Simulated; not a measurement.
The cluster Si4C4⁻. Total charge -1; doublet. Geometry r2SCAN-D4/def2-SVPD; atoms count from 1.

Cartesian coordinates in Å:
```
Si 1.5567 -0.8890 -0.8503
Si -1.0931 -0.1630 1.9545
Si 0.8455 -0.1166 -2.9564
Si 1.6591 0.5623 1.2385
C -1.1700 -0.0871 -0.6042
C 0.3188 0.8345 2.3114
C -0.1448 -0.2409 -1.4676
C -1.9723 0.0997 0.3741
```

The structure comes from a short search, and lower isomers may exist.

Question: Estimate the Mulliken populations from the PBE0/def2-TZVPD orbitals of the program.

Answer: 
```json
{"atom": "Si1", "charge (e)": "-0.22", "spin (α − β)": "0.12"}
{"atom": "Si2", "charge (e)": "-0.08", "spin (α − β)": "0.48"}
{"atom": "Si3", "charge (e)": "-0.29", "spin (α − β)": "0.06"}
{"atom": "Si4", "charge (e)": "-0.12", "spin (α − β)": "0.07"}
{"atom": "C5", "charge (e)": "0.24", "spin (α − β)": "0.09"}
{"atom": "C6", "charge (e)": "-0.16", "spin (α − β)": "0.22"}
{"atom": "C7", "charge (e)": "0.01", "spin (α − β)": "-0.06"}
{"atom": "C8", "charge (e)": "-0.38", "spin (α − β)": "0.03"}
```
Mulliken values and Mayer orders depend strongly on the basis. With diffuse functions, as here, like atoms can get unlike values, and bond orders can come out too low or too high.

Question: Where does the spin sit?

Answer: Summed by element: Si 0.72, C 0.28, of 1 unpaired in all. Largest on single atoms: Si2 0.48, C6 0.22, Si1 0.12.

Question: And the Mayer bond orders between bonded heavy atoms (over 0.3)?

Answer: Si1–Si3 0.92 (2.35 Å); Si1–Si4 0.68 (2.55 Å); Si1–C7 0.70 (1.92 Å); Si2–C6 1.36 (1.77 Å); Si2–C8 0.85 (1.83 Å); Si3–C7 1.01 (1.79 Å); Si4–C6 1.66 (1.74 Å); C5–C7 1.27 (1.35 Å); C5–C8 1.59 (1.28 Å). Values over 0.3 also appear between atoms too far apart for a bond (Si2–Si4 0.43 at 2.93 Å); they arise where an orbital or an unpaired electron spreads over both atoms.
